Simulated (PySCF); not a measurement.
Static polarisabilities and like-pair C6 coefficients by linear response at CAM-B3LYP/def2-SVPD (PySCF, frozen core in the response, non-relativistic, gas phase), PBE0-D3(BJ)/def2-SVP geometries, one conformer each; atomic units unless stated.

```
label               species     α    C6
    P  `CC[Si@@H](N)[SiH3]`  92.0  3048
    Q     `CN[SiH2][SiH2]C`  92.3  3061
    R     `CC[SiH2]N[SiH3]`  87.3  2872
    S   `CN(C)[SiH2][SiH3]`  93.4  3099
    T     `CN[SiH2]C[SiH3]`  87.8  2886
    U    `C[SiH](C)[SiH2]N`  90.7  2986
```

**Question.** Estimate the unlike-pair coefficients by the rule C6(AB) = 2·C6(AA)·C6(BB) / [C6(AA)·αB/αA + C6(BB)·αA/αB], and compare with the geometric mean, for PS, PT, PU, QR, RS, RT, RU and ST.

**Answer.** 
| pair | combination rule | geometric mean | ratio |
| --- | --- | --- | --- |
| PS | 3073 | 3073 | 1.000 |
| PT | 2965 | 2966 | 1.000 |
| PU | 3017 | 3017 | 1.000 |
| QR | 2964 | 2965 | 1.000 |
| RS | 2982 | 2983 | 1.000 |
| RT | 2879 | 2879 | 1.000 |
| RU | 2928 | 2928 | 1.000 |
| ST | 2989 | 2990 | 1.000 |

The rule is exact for one-pole polarisabilities and never exceeds the geometric mean; the two meet where both partners have the same effective excitation energy. These unlike-pair values are estimates, not computed integrals.

Run times: 6 timed runs behind this (TDDFT CAM-B3LYP/def2-SVPD; inputs of 16 atoms) took 51 s to 3.5 min of wall time each (median 85 s), on one thread of various Arm Neoverse processors. The hosts were shared with other jobs.
